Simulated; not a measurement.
Values are calculated unless marked as measured or tabulated.
Task: Spin polarisation of the 7s1 shell in neutral francium. Start: [Rn] 7s(up 0.5, down 0.5); electrons of 7s are moved from spin down to spin up, other shells keep equal spins. Level of theory: non-relativistic Kohn-Sham, PBEsol, spin-polarised, spherical densities, point nucleus (a radial shooting solver on a logarithmic mesh with Libxc functionals). Estimate the energy gained and the exchange splitting at a moment of 0.75 Bohr magnetons.

Result: At moment 0.75 the spin-polarisation energy is -0.072 eV and the 7s exchange splitting 0.372 eV, that is 0.496 eV per Bohr magneton; E = -I m^2/4 would give I = 0.514 eV.

Timing: two timed runs behind this took 0.2 s of wall time each, on one thread (processor not recorded).
